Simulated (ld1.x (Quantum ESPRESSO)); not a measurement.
## Logarithmic derivatives: Ra (Z = 88), TM

Ra (Z = 88), norm-conserving Troullier–Martins (Kleinman–Bylander form), made with ld1.x (Quantum ESPRESSO) 7.5 (LDA (PZ), fully relativistic). Core [Xe] 4f14 5d10, reference 6s2 6p6 6d0 7s0 7p0 (charge +2). Waves: 6s (bound): rc 1.80 bohr; 6p (bound): rc 2.95 bohr; 6d (bound, empty): rc 4.20 bohr. Local part: all-electron potential smoothed inside 1.80 bohr (lloc = -1). Core correction: Bessel-smoothed model core, default radius (core density twice the valence density).

Open shells are filled in proportion to 2j + 1 (rel_dist='average').

The phase is arctan(r·u′/u) with u = r·R(r), unwrapped; energies in Ry, scanned from -5 to 5 Ry. A pole is an energy at which the radial function vanishes at the test radius. The pseudo phase is shifted by a multiple of π to meet the all-electron one at the reference energy, and phase errors are pseudo minus all-electron; the curves can meet again beyond the range given. Levels narrower than the energy grid can be missing from the lists of poles.

Task: For each channel, where are the poles, and over which energies does the pseudopotential scatter like the atom?

Result:

```tsv
channel	radius (bohr)	reference energy (Ry)	poles, all-electron	poles, pseudo	unbroken range about the reference energy with phases within 0.05 rad	phase error 1 Ry above the reference energy (rad)
s	4.56	-3.48	-3.47, -0.42, 2.70	-3.79, -3.47, -0.40, 2.71	-3.8 to -1.1	+0.000
p1/2	4.56	-2.44	-2.42, 0.12, 3.38	-2.42, -0.12, 1.34, 4.25	below -1.0	-0.003
p3/2	4.56	-2.01	-1.98, 0.44, 3.87	-1.98, -0.17, 0.90, 4.34	below -0.9	-0.022
d3/2	4.56	-0.89	-0.70, 1.62	-0.70, 1.30, 3.12	below 0.1	-0.073
d5/2	4.56	-0.85	-0.65, 1.71	-0.65, 1.28, 2.98	below 0.1	-0.082
```

Note: ghost state, extra bound levels that the all-electron valence spectrum of the same l lacks: s at -51.7 eV. A true bound ghost makes a file unfit for plane-wave use.

Phases in the p1/2 channel:

| E (Ry) | all-electron | pseudo |
| --- | --- | --- |
| -5.00 | 1.461 | 1.461 |
| -4.74 | 1.457 | 1.457 |
| -4.48 | 1.453 | 1.453 |
| -4.22 | 1.448 | 1.448 |
| -3.96 | 1.443 | 1.443 |
| -3.70 | 1.436 | 1.436 |
| -3.44 | 1.429 | 1.429 |
| -3.18 | 1.420 | 1.420 |
| -2.92 | 1.408 | 1.408 |
| -2.66 | 1.388 | 1.388 |
| -2.40 | -1.681 | -1.681 |
| -2.14 | -1.762 | -1.762 |
| -1.88 | -1.793 | -1.794 |
| -1.62 | -1.836 | -1.837 |
| -1.36 | -1.907 | -1.911 |
| -1.10 | -2.062 | -2.083 |
| -0.84 | -2.633 | -2.825 |
| -0.58 | -4.095 | -4.280 |
| -0.32 | -4.521 | -4.608 |
| -0.06 | -4.658 | -4.738 |
| 0.20 | -4.733 | -4.846 |
| 0.46 | -4.791 | -5.067 |
| 0.72 | -4.851 | -6.990 |
| 0.98 | -4.936 | -7.699 |
| 1.24 | -5.106 | -7.824 |
| 1.50 | -5.733 | -7.895 |
| 1.76 | -7.177 | -7.961 |
| 2.02 | -7.567 | -8.059 |
| 2.28 | -7.693 | -8.311 |
| 2.54 | -7.756 | -9.737 |
| 2.80 | -7.796 | -10.646 |
| 3.06 | -7.825 | -10.819 |
| 3.32 | -7.849 | -10.890 |
| 3.58 | -7.871 | -10.932 |
| 3.84 | -7.892 | -10.961 |
| 4.10 | -7.915 | -10.984 |
| 4.36 | -7.942 | -11.004 |
| 4.62 | -7.980 | -11.023 |
| 4.88 | -8.041 | -11.043 |

The calculation behind this took 4.1 s on one thread (processor not recorded).
